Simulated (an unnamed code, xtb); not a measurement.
# Relative energy of two structures of C2H7BMg

Structure I is a singlet given by its coordinates and structure II is a singlet given by its coordinates. Both are isolated molecules in the gas phase, relaxed with BLYP-D3(BJ)/def2-SVP.

I (Å):

```yaml
atoms:
  - { symbol: C, position_ang: [-1.3396, -0.6434, 0.6145] }
  - { symbol: C, position_ang: [-0.3006, -0.6868, 1.7512] }
  - { symbol: B, position_ang: [-0.0604, 0.1923, 0.2838] }
  - { symbol: Mg, position_ang: [1.7084, 0.4685, 1.5408] }
  - { symbol: H, position_ang: [-0.0317, 1.4193, 0.4319] }
  - { symbol: H, position_ang: [0.8420, -0.2589, -0.4305] }
  - { symbol: H, position_ang: [-1.5047, -1.5993, 0.0947] }
  - { symbol: H, position_ang: [-2.2758, -0.1177, 0.8561] }
  - { symbol: H, position_ang: [-0.6311, -0.2067, 2.6916] }
  - { symbol: H, position_ang: [0.1391, -1.6859, 1.9313] }
  - { symbol: H, position_ang: [3.2127, 0.9341, 2.1606] }
```

Close contacts (Å): C1–C2 1.54, C1–B3 1.56, C2–B3 1.73, C2–Mg4 2.33, B3–Mg4 2.19, C1–H7 1.10, C1–H8 1.10, C2–H9 1.11, C2–H10 1.11, B3–H5 1.24, B3–H6 1.24, Mg4–H5 2.27, Mg4–H6 2.27, Mg4–H11 1.69.

II (Å):

```json
{"atom": "C", "x (Å)": "-1.8680", "y (Å)": "-1.5805", "z (Å)": "1.1083"}
{"atom": "C", "x (Å)": "0.1956", "y (Å)": "1.6013", "z (Å)": "-0.9062"}
{"atom": "B", "x (Å)": "-0.5687", "y (Å)": "-2.1752", "z (Å)": "1.5479"}
{"atom": "Mg", "x (Å)": "-0.6499", "y (Å)": "-0.0195", "z (Å)": "0.1272"}
{"atom": "H", "x (Å)": "-2.4968", "y (Å)": "-0.9754", "z (Å)": "1.7928"}
{"atom": "H", "x (Å)": "-2.4389", "y (Å)": "-1.9892", "z (Å)": "0.2498"}
{"atom": "H", "x (Å)": "0.0477", "y (Å)": "-2.9422", "z (Å)": "0.8203"}
{"atom": "H", "x (Å)": "-0.0183", "y (Å)": "-1.7921", "z (Å)": "2.5715"}
{"atom": "H", "x (Å)": "1.1037", "y (Å)": "1.9840", "z (Å)": "-0.3931"}
{"atom": "H", "x (Å)": "0.4969", "y (Å)": "1.3177", "z (Å)": "-1.9375"}
{"atom": "H", "x (Å)": "-0.5156", "y (Å)": "2.4504", "z (Å)": "-0.9942"}
```

Close contacts (Å): C1–B3 1.49, C1–Mg4 2.21, C2–Mg4 2.10, B3–Mg4 2.58, C1–H5 1.11, C1–H6 1.11, C2–H9 1.11, C2–H10 1.11, C2–H11 1.11, B3–H7 1.22, B3–H8 1.22.

Quicker runs give these differences E(II) − E(I): GFN2-xTB +102.8 kJ/mol; HF/STO-3G −35.3 kJ/mol (at GFN2-xTB geometries); r2SCAN-D4/def2-SVP +17.8 kJ/mol (at GFN2-xTB geometries).

Which of the two would you expect CCSD(T)/def2-SVP + ΔMP2/def2-TZVPP electronic energies to favour?

Structure II; the calculation gives E(II) − E(I) = −15.3 kJ/mol.

The same difference at several levels:

| level | geometry | E(II) − E(I) (kJ/mol) | departure from the last row (kJ/mol) | job, with rough time for the two |
| --- | --- | --- | --- | --- |
| GFN2-xTB | GFN2-xTB | +102.8 | +118.1 | optimisation |
| HF/STO-3G | GFN2-xTB | −35.3 | −20.0 | single point, 0.24 s |
| r2SCAN-D4/def2-SVP | GFN2-xTB | +17.8 | +33.1 | single point, 3.6 s |
| BLYP-D3(BJ)/def2-SVP | BLYP-D3(BJ)/def2-SVP | −18.8 | −3.4 | optimisation, 33 s |
| HF/def2-SVP | BLYP-D3(BJ)/def2-SVP | −31.8 | −16.4 | part of the CCSD(T) run |
| MP2/def2-SVP | BLYP-D3(BJ)/def2-SVP | −3.0 | +12.3 | part of the CCSD(T) run |
| CCSD(T)/def2-SVP | BLYP-D3(BJ)/def2-SVP | −6.1 | +9.2 | single point |
| CCSD(T)/def2-SVP + ΔMP2/def2-TZVPP | BLYP-D3(BJ)/def2-SVP | −15.3 |  | single point, 20 s |

GFN2-xTB, r2SCAN-D4/def2-SVP put the two in the other order. The largest departure from CCSD(T)/def2-SVP + ΔMP2/def2-TZVPP is that of GFN2-xTB, 118.1 kJ/mol. A small imaginary or near-zero mode remains, so no thermal terms are given. The last row adds to CCSD(T) the change of the MP2 difference between the two basis sets, here −9.2 kJ/mol.

The correlated steps freeze 4 core orbitals; the last core shell of Mg is correlated, in a basis made for valence electrons. Codes used: unnamed code, xtb 6.7.1; the last row on 2 threads of Arm Neoverse V1 on a shared host.
